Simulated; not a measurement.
The numbers below are computed, except where a source is named.
Kinetic energies: the exact non-interacting value of the Kohn-Sham orbitals and orbital-free approximations, as 100 (|E| - |E exact|)/|E exact|, negative where the magnitude is too small. Species: Bh [Rn] 5f14 6d5 7s2; Mg [Ne] 3s2; Cl14+ [He] 2s1; Tc [Kr] 4d5 5s2. Code: a radial shooting solver on a logarithmic mesh with Libxc functionals. Model: non-relativistic Kohn-Sham, exchange-only B88, spin-polarised, spherical densities, point nucleus. Every spin shell is full or empty, so the densities are truly spherical. Functionals are evaluated on that one density, not self-consistently.

functional,Bh,Mg,Cl14+,Tc
exact (hartree),36734.5,199.632,308.047,4204.84
Thomas-Fermi,-4.19,-7.94,-9.94,-5.53
von Weizsacker,-67.91,-33.77,-7.10,-56.30
TF + vW,+27.90,+58.29,+82.96,+38.17
TF + vW/9,-0.62,-0.58,+0.38,-0.68
TF + vW/5,+2.23,+5.31,+8.64,+3.21
LC94,+0.04,+0.06,+0.19,+0.08
APBEK,+0.06,+0.20,+0.14,+0.14
Thakkar,-0.85,-0.05,+0.37,-0.51
Pearson,-0.75,-2.01,-4.05,-0.96
LKT,+14.28,+34.05,+54.74,+20.35

Run times: 4 timed runs behind this took 0.11 to 0.51 s of wall time each, on one thread (processor not recorded).
